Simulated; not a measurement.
Method: PBE0-D3(BJ)/def2-TZVP. No frequencies were computed at this level.

Input:
```yaml
crystal:
  periodic: [false, false, false]
  atoms:
    - { symbol: Si, position_ang: [-2.173891, 0.407135, 0.632939] }
    - { symbol: O, position_ang: [-1.040296, -0.080383, -0.407792] }
    - { symbol: Si, position_ang: [0.339189, -0.662245, -1.045917] }
    - { symbol: Si, position_ang: [2.119238, 0.126506, 0.178803] }
    - { symbol: H, position_ang: [-1.52602, 1.279636, 1.61299] }
    - { symbol: H, position_ang: [-3.156998, 1.117355, -0.179793] }
    - { symbol: H, position_ang: [-2.726807, -0.78754, 1.268676] }
    - { symbol: H, position_ang: [0.271578, -0.210003, -2.440473] }
    - { symbol: H, position_ang: [0.174701, -2.122522, -1.037816] }
    - { symbol: H, position_ang: [2.379747, 1.561219, -0.002395] }
    - { symbol: H, position_ang: [3.359368, -0.559047, -0.205046] }
    - { symbol: H, position_ang: [1.98467, -0.063105, 1.62953] }
basis:
  gaussian: { orbitals: def2-tzvp }
hamiltonian:
  xc: pbe0
  dispersion: d3bj
relax:
  max_steps: 150
```

Output:

```
[...]
1307 factors; their error is unknown
mean field -25801.34790724 eV, -948.1820468094 hartree, gradient 1.0e-5 eV, S^2 0.000000; 0 other end points of the search recorded, 0 dependent functions left out
reference -25801.34794819 eV, -948.1820483142 hartree; 29, 29 occupied and 161, 161 virtual orbitals, 1307 factors
relax step  15: F+E_penalty+E_count = -25801.59753014 eV  Δ(F+E_penalty+E_count) = -1.536e-4 eV  max|allowed force component| = 2.538e-2 eV/Å  Δτ_max = 0.0140 Å  (28 SCF iters, accepted)
these checks for a lower state are left out or cut short: starts, cluster_reference, orbital_swaps, neighbouring_geometries, increment
1307 factors; their error is unknown
mean field -25801.34769916 eV, -948.1820391627 hartree, gradient 1.1e-5 eV, S^2 0.000000; 0 other end points of the search recorded, 0 dependent functions left out
reference -25801.34774014 eV, -948.1820406687 hartree; 29, 29 occupied and 161, 161 virtual orbitals, 1307 factors
relax step  16: F+E_penalty+E_count = -25801.59783674 eV  Δ(F+E_penalty+E_count) = -3.066e-4 eV  max|allowed force component| = 3.927e-2 eV/Å  Δτ_max = 0.0426 Å  (27 SCF iters, accepted)
these checks for a lower state are left out or cut short: starts, cluster_reference, orbital_swaps, neighbouring_geometries, increment
1307 factors; their error is unknown
mean field evaluation 128: about -25801.3474 eV, gradient 1.1e-5 eV
mean field -25801.34744636 eV, -948.1820298724 hartree, gradient 1.1e-5 eV, S^2 0.000000; 0 other end points of the search recorded, 0 dependent functions left out
reference -25801.34748736 eV, -948.1820313791 hartree; 29, 29 occupied and 161, 161 virtual orbitals, 1307 factors
relax step  17: F+E_penalty+E_count = -25801.59800291 eV  Δ(F+E_penalty+E_count) = -1.662e-4 eV  max|allowed force component| = 6.248e-2 eV/Å  Δτ_max = 0.0268 Å  (28 SCF iters, accepted)
these checks for a lower state are left out or cut short: starts, cluster_reference, orbital_swaps, neighbouring_geometries, increment
1307 factors; their error is unknown
mean field -25801.34731756 eV, -948.1820251390 hartree, gradient 1.1e-5 eV, S^2 0.000000; 0 other end points of the search recorded, 0 dependent functions left out
reference -25801.34735856 eV, -948.1820266457 hartree; 29, 29 occupied and 161, 161 virtual orbitals, 1307 factors
relax step  18: F+E_penalty+E_count = -25801.59814143 eV  Δ(F+E_penalty+E_count) = -1.385e-4 eV  max|allowed force component| = 6.319e-2 eV/Å  Δτ_max = 0.0131 Å  (29 SCF iters, accepted)
these checks for a lower state are left out or cut short: starts, cluster_reference, orbital_swaps, neighbouring_geometries, increment
1307 factors; their error is unknown
mean field -25801.34689859 eV, -948.1820097421 hartree, gradient 1.1e-5 eV, S^2 0.000000; 0 other end points of the search recorded, 0 dependent functions left out
reference -25801.34693958 eV, -948.1820112483 hartree; 29, 29 occupied and 161, 161 virtual orbitals, 1307 factors
relax step  19: F+E_penalty+E_count = -25801.59834746 eV  Δ(F+E_penalty+E_count) = -2.060e-4 eV  max|allowed force component| = 6.485e-2 eV/Å  Δτ_max = 0.0303 Å  (28 SCF iters, accepted)
these checks for a lower state are left out or cut short: starts, cluster_reference, orbital_swaps, neighbouring_geometries, increment
1307 factors; their error is unknown
mean field -25801.34647673 eV, -948.1819942391 hartree, gradient 1.0e-5 eV, S^2 0.000000; 0 other end points of the search recorded, 0 dependent functions left out
reference -25801.34651770 eV, -948.1819957446 hartree; 29, 29 occupied and 161, 161 virtual orbitals, 1307 factors
relax step  20: F+E_penalty+E_count = -25801.59838821 eV  Δ(F+E_penalty+E_count) = -4.075e-5 eV  max|allowed force component| = 6.428e-2 eV/Å  Δτ_max = 0.0273 Å  (28 SCF iters, accepted)
these checks for a lower state are left out or cut short: starts, cluster_reference, orbital_swaps, neighbouring_geometries, increment
1307 factors; their error is unknown
mean field -25801.34613393 eV, -948.1819816413 hartree, gradient 1.0e-5 eV, S^2 0.000000; 0 other end points of the search recorded, 0 dependent functions left out
reference -25801.34617485 eV, -948.1819831452 hartree; 29, 29 occupied and 161, 161 virtual orbitals, 1307 factors
relax step  21: F+E_penalty+E_count = -25801.59851962 eV  Δ(F+E_penalty+E_count) = -1.314e-4 eV  max|allowed force component| = 5.478e-2 eV/Å  Δτ_max = 0.0212 Å  (28 SCF iters, accepted)
these checks for a lower state are left out or cut short: starts, cluster_reference, orbital_swaps, neighbouring_geometries, increment
1307 factors; their error is unknown
mean field evaluation 160: about -25801.3462 eV, gradient 9.0e-5 eV
mean field -25801.34617855 eV, -948.1819832813 hartree, gradient 1.1e-5 eV, S^2 0.000000; 0 other end points of the search recorded, 0 dependent functions left out
reference -25801.34621947 eV, -948.1819847851 hartree; 29, 29 occupied and 161, 161 virtual orbitals, 1307 factors
relax step  22: F+E_penalty+E_count = -25801.59857740 eV  Δ(F+E_penalty+E_count) = -5.777e-5 eV  max|allowed force component| = 4.439e-2 eV/Å  Δτ_max = 0.0058 Å  (22 SCF iters, accepted)
these checks for a lower state are left out or cut short: starts, cluster_reference, orbital_swaps, neighbouring_geometries, increment
1307 factors; their error is unknown
mean field -25801.34668048 eV, -948.1820017268 hartree, gradient 1.0e-5 eV, S^2 0.000000; 0 other end points of the search recorded, 0 dependent functions left out
reference -25801.34672139 eV, -948.1820032303 hartree; 29, 29 occupied and 161, 161 virtual orbitals, 1307 factors
relax step  23: F+E_penalty+E_count = -25801.59882341 eV  Δ(F+E_penalty+E_count) = -2.460e-4 eV  max|allowed force component| = 8.819e-3 eV/Å  Δτ_max = 0.0152 Å  (28 SCF iters, accepted)
these checks for a lower state are left out or cut short: starts, cluster_reference, orbital_swaps, neighbouring_geometries, increment
1307 factors; their error is unknown
mean field -25801.34696573 eV, -948.1820122096 hartree, gradient 1.0e-5 eV, S^2 0.000000; 0 other end points of the search recorded, 0 dependent functions left out
reference -25801.34700663 eV, -948.1820137124 hartree; 29, 29 occupied and 161, 161 virtual orbitals, 1307 factors
relax step  24: F+E_penalty+E_count = -25801.59893988 eV  Δ(F+E_penalty+E_count) = -1.165e-4 eV  max|allowed force component| = 1.994e-2 eV/Å  Δτ_max = 0.0209 Å  (28 SCF iters, accepted)
these checks for a lower state are left out or cut short: starts, cluster_reference, orbital_swaps, neighbouring_geometries, increment
1307 factors; their error is unknown
mean field -25801.34745084 eV, -948.1820300370 hartree, gradient 1.1e-5 eV, S^2 0.000000; 0 other end points of the search recorded, 0 dependent functions left out
reference -25801.34749170 eV, -948.1820315384 hartree; 29, 29 occupied and 161, 161 virtual orbitals, 1307 factors
relax step  25: F+E_penalty+E_count = -25801.59900929 eV  Δ(F+E_penalty+E_count) = -6.941e-5 eV  max|allowed force component| = 2.678e-2 eV/Å  Δτ_max = 0.0735 Å  (28 SCF iters, accepted)
these checks for a lower state are left out or cut short: starts, cluster_reference, orbital_swaps, neighbouring_geometries, increment
1307 factors; their error is unknown
mean field -25801.34749813 eV, -948.1820317750 hartree, gradient 2.0e-5 eV, S^2 0.000000; 0 other end points of the search recorded, 0 dependent functions left out
reference -25801.34753898 eV, -948.1820332760 hartree; 29, 29 occupied and 161, 161 virtual orbitals, 1307 factors
relax step  26: F+E_penalty+E_count = -25801.59909745 eV  Δ(F+E_penalty+E_count) = -8.815e-5 eV  max|allowed force component| = 2.104e-2 eV/Å  Δτ_max = 0.0028 Å  (22 SCF iters, accepted)
these checks for a lower state are left out or cut short: starts, cluster_reference, orbital_swaps, neighbouring_geometries, increment
1307 factors; their error is unknown
mean field evaluation 192: about -25801.2439 eV, gradient 8.2e-4 eV
mean field -25801.34735995 eV, -948.1820266967 hartree, gradient 9.7e-6 eV, S^2 0.000000; 0 other end points of the search recorded, 0 dependent functions left out
reference -25801.34740078 eV, -948.1820281974 hartree; 29, 29 occupied and 161, 161 virtual orbitals, 1307 factors
relax step  27: F+E_penalty+E_count = -25801.59918907 eV  Δ(F+E_penalty+E_count) = -9.162e-5 eV  max|allowed force component| = 2.804e-3 eV/Å  Δτ_max = 0.0104 Å  (29 SCF iters, accepted)
these checks for a lower state are left out or cut short: starts, cluster_reference, orbital_swaps, neighbouring_geometries, increment
1307 factors; their error is unknown
mean field -25801.33810839 eV, -948.1816867084 hartree, gradient 9.3e-6 eV, S^2 0.000000; 0 other end points of the search recorded, 0 dependent functions left out
reference -25801.33814916 eV, -948.1816882064 hartree; 29, 29 occupied and 161, 161 virtual orbitals, 1307 factors
relax step  28: F+E_penalty+E_count = -25801.58987983 eV  Δ(F+E_penalty+E_count) = +9.309e-3 eV  max|allowed force component| = 2.765e-1 eV/Å  Δτ_max = 0.1954 Å  (32 SCF iters, rejected (line search))
these checks for a lower state are left out or cut short: starts, cluster_reference, orbital_swaps, neighbouring_geometries, increment
1307 factors; their error is unknown
mean field -25801.34662535 eV, -948.1819997008 hartree, gradient 1.3e-5 eV, S^2 0.000000; 0 other end points of the search recorded, 0 dependent functions left out
reference -25801.34666615 eV, -948.1820012002 hartree; 29, 29 occupied and 161, 161 virtual orbitals, 1307 factors
relax step  29: F+E_penalty+E_count = -25801.59886495 eV  Δ(F+E_penalty+E_count) = +3.241e-4 eV  max|allowed force component| = 7.695e-2 eV/Å  Δτ_max = 0.0759 Å  (27 SCF iters, rejected (line search))
these checks for a lower state are left out or cut short: starts, cluster_reference, orbital_swaps, neighbouring_geometries, increment
1307 factors; their error is unknown
mean field -25801.34710071 eV, -948.1820171698 hartree, gradient 9.9e-6 eV, S^2 0.000000; 0 other end points of the search recorded, 0 dependent functions left out
reference -25801.34714152 eV, -948.1820186698 hartree; 29, 29 occupied and 161, 161 virtual orbitals, 1307 factors
relax step  30: F+E_penalty+E_count = -25801.59919596 eV  Δ(F+E_penalty+E_count) = -6.898e-6 eV  max|allowed force component| = 3.212e-2 eV/Å  Δτ_max = 0.0371 Å  (27 SCF iters, accepted)
these checks for a lower state are left out or cut short: starts, cluster_reference, orbital_swaps, neighbouring_geometries, increment
1307 factors; their error is unknown
mean field evaluation 224: about -25801.3471 eV, gradient 1.1e-5 eV
mean field -25801.34712594 eV, -948.1820180970 hartree, gradient 1.1e-5 eV, S^2 0.000000; 0 other end points of the search recorded, 0 dependent functions left out
reference -25801.34716676 eV, -948.1820195972 hartree; 29, 29 occupied and 161, 161 virtual orbitals, 1307 factors
relax step  31: F+E_penalty+E_count = -25801.59924432 eV  Δ(F+E_penalty+E_count) = -4.836e-5 eV  max|allowed force component| = 1.702e-2 eV/Å  Δτ_max = 0.0054 Å  (23 SCF iters, accepted)
these checks for a lower state are left out or cut short: starts, cluster_reference, orbital_swaps, neighbouring_geometries, increment
1307 factors; their error is unknown
mean field -25801.34700366 eV, -948.1820136033 hartree, gradient 1.8e-5 eV, S^2 0.000000; 0 other end points of the search recorded, 0 dependent functions left out
reference -25801.34704448 eV, -948.1820151035 hartree; 29, 29 occupied and 161, 161 virtual orbitals, 1307 factors
relax step  32: F+E_penalty+E_count = -25801.59923867 eV  Δ(F+E_penalty+E_count) = +5.658e-6 eV  max|allowed force component| = 9.330e-3 eV/Å  Δτ_max = 0.0043 Å  (22 SCF iters, rejected (line search))
these checks for a lower state are left out or cut short: starts, cluster_reference, orbital_swaps, neighbouring_geometries, increment
1307 factors; their error is unknown
mean field -25801.34709626 eV, -948.1820170065 hartree, gradient 6.0e-6 eV, S^2 0.000000; 0 other end points of the search recorded, 0 dependent functions left out
reference -25801.34713708 eV, -948.1820185067 hartree; 29, 29 occupied and 161, 161 virtual orbitals, 1307 factors
relax step  33: F+E_penalty+E_count = -25801.59926461 eV  Δ(F+E_penalty+E_count) = -2.029e-5 eV  max|allowed force component| = 1.407e-3 eV/Å  Δτ_max = 0.0021 Å  (22 SCF iters, accepted)
1307 factors; their error is unknown
mean field -25801.34709626 eV, -948.1820170065 hartree, gradient 6.0e-6 eV, S^2 0.000000; 1 other end points of the search recorded, 0 dependent functions left out
reference -25801.34713709 eV, -948.1820185067 hartree; 29, 29 occupied and 161, 161 virtual orbitals, 1307 factors
Total energy: -25801.59930543 eV, -948.1912855225 hartree
Atom 0 at    -2.046453     0.431171     0.592847 Å, force    -0.000683     0.000170     0.000274 eV/Å
Atom 1 at    -1.209191    -0.317154    -0.594769 Å, force    -0.000138    -0.000256     0.000469 eV/Å
Atom 2 at     0.286208    -0.765293    -1.099789 Å, force     0.001005    -0.001193     0.000740 eV/Å
Atom 3 at     1.973442     0.165503     0.240023 Å, force     0.001407     0.001133    -0.000047 eV/Å
Atom 4 at    -1.108573     1.166876     1.484202 Å, force     0.000370    -0.000221     0.000432 eV/Å
Atom 5 at    -3.002191     1.386933    -0.017803 Å, force     0.000445     0.000233    -0.000048 eV/Å
Atom 6 at    -2.790994    -0.574673     1.391171 Å, force    -0.000081     0.000182    -0.000743 eV/Å
Atom 7 at     0.458193    -0.325400    -2.510261 Å, force    -0.000014    -0.000280     0.000404 eV/Å
Atom 8 at     0.382945    -2.250065    -1.064615 Å, force    -0.000759     0.000042    -0.000536 eV/Å
Atom 9 at     1.925666     1.652366     0.206434 Å, force    -0.000277     0.000032     0.000021 eV/Å
Atom 10 at     3.296182    -0.281801    -0.276963 Å, force    -0.000283     0.000541    -0.000285 eV/Å
Atom 11 at     1.839246    -0.281458     1.653230 Å, force    -0.000993    -0.000383    -0.000682 eV/Å
Dipole moment:     0.017037     0.020631     0.041493 e Å
```

Cost: about 5 core-minutes (a rough figure).
